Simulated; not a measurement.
The numbers below are computed, except where a source is named.
All-electron atom: Sc III in [Ar] 3d1 (the NIST ground configuration). Level of theory: scalar-relativistic Kohn-Sham, PBEsol, spin-polarised, spherical densities, point nucleus; open shells are filled with parallel spins first (a radial shooting solver on a logarithmic mesh with Libxc functionals).

Radial electron density D(r) = 4 pi r^2 rho(r):

r (bohr)  D(r) (e/bohr)  spin D(r)
0.008942          4.457  -0.000164
0.01164           6.706  -0.000246
0.01516           9.753  -0.000359
0.01974           13.57  -0.000502
0.02571           17.85  -0.000670
0.03347           21.84  -0.000853
0.04394           24.46   -0.00106
0.05721           24.50   -0.00135
0.0745            22.09   -0.00189
0.097             19.11   -0.00283
0.1263            18.54   -0.00367
0.1645            21.73   -0.00168
0.2142            25.73     0.0102
0.2789            25.09     0.0440
0.3631            18.06      0.113
0.4728            9.897      0.225
0.6157            6.944      0.372
0.8017            8.414      0.518
1.044             8.669      0.595
1.359             5.808      0.555
1.77              2.487      0.407
2.305            0.7015      0.224
3.001            0.1467     0.0884
3.908           0.02597     0.0228
5.089          0.003274    0.00321
6.626         0.0001989   0.000199

D(r) has 3 maxima, at r = 0.0503, 0.240, 0.941 bohr, and minima at 0.116, 0.611 bohr, inside which lie 2.15, 10.38 electrons.

Timing: the calculation behind this took 0.2 s of wall time on one thread (processor not recorded).
